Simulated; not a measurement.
NbS(OiPr)3 (C9H21NbO3S). Total charge 0; triplet. Geometry PBE-D4/def2-SVP, that of the neutral singlet; atoms count from 1.

```tsv
atom	x (Å)	y (Å)	z (Å)
Nb1	-0.308	-0.118	-0.153
S2	1.347	0.662	1.049
O3	-1.579	1.253	-0.434
C4	-1.872	2.638	-0.233
C5	-0.814	3.496	-0.924
C6	-1.993	2.928	1.262
H7	-2.859	2.810	-0.721
H8	0.180	3.321	-0.462
H9	-1.059	4.573	-0.832
H10	-0.750	3.245	-2.002
H11	-2.767	2.282	1.724
H12	-1.025	2.732	1.767
H13	-2.274	3.986	1.436
O14	-1.119	-1.563	0.757
C15	-1.049	-2.416	1.903
C16	-1.260	-1.593	3.172
C17	0.274	-3.179	1.898
H18	-1.889	-3.139	1.790
H19	-0.446	-0.847	3.282
H20	-1.264	-2.246	4.067
H21	-2.227	-1.053	3.131
H22	0.393	-3.751	0.957
H23	1.123	-2.470	1.989
H24	0.320	-3.892	2.746
O25	0.367	-0.711	-1.815
C26	1.537	-0.857	-2.625
C27	2.527	-1.794	-1.935
C28	2.128	0.518	-2.930
H29	1.190	-1.326	-3.574
H30	2.864	-1.352	-0.975
H31	3.416	-1.966	-2.575
H32	2.056	-2.774	-1.725
H33	1.375	1.166	-3.420
H34	2.456	1.008	-1.990
H35	3.002	0.429	-3.605
```

In the def2 sets Nb takes a core potential; there is no spin–orbit coupling. Single mean-field runs in def2-TZVP are fitted with def2-universal-jkfit. At PBE0-D4/def2-TZVP a singlet of charge 0 lies 3.46 eV below the triplet at the same geometry.

Question: Estimate the Mulliken populations of the heavy atoms from the PBE0/def2-TZVP orbitals of the program.

Answer: 
| atom | charge (e) | spin (α − β) | d electrons |
| --- | --- | --- | --- |
| Nb1 | 1.40 | 0.92 | 2.92 |
| S2 | -0.34 | 1.00 | – |
| O3 | -0.58 | 0.00 | – |
| C4 | 0.15 | 0.00 | – |
| C5 | -0.39 | 0.00 | – |
| C6 | -0.38 | 0.01 | – |
| O14 | -0.58 | 0.00 | – |
| C15 | 0.16 | 0.00 | – |
| C16 | -0.39 | 0.01 | – |
| C17 | -0.39 | 0.00 | – |
| O25 | -0.57 | 0.02 | – |
| C26 | 0.15 | 0.02 | – |
| C27 | -0.38 | 0.01 | – |
| C28 | -0.38 | 0.01 | – |
Mulliken values depend strongly on the basis.

Question: Where does the spin sit?

Answer: Summed by element: Nb 0.92, S 1.00, O 0.02, C 0.06, H -0.01, of 2 unpaired in all. Largest on single atoms: S2 1.00, Nb1 0.92, O25 0.02.

Question: And the Mayer bond orders between heavy atoms (over 0.3)?

Answer: Nb1–S2 1.22 (2.19 Å); Nb1–O3 0.91 (1.89 Å); Nb1–O14 0.91 (1.89 Å); Nb1–O25 0.91 (1.89 Å); O3–C4 0.92 (1.43 Å); C4–C5 0.99 (1.53 Å); C4–C6 0.99 (1.53 Å); O14–C15 0.92 (1.43 Å); C15–C16 0.99 (1.53 Å); C15–C17 0.99 (1.53 Å); O25–C26 0.93 (1.43 Å); C26–C27 0.99 (1.53 Å); C26–C28 0.99 (1.53 Å).
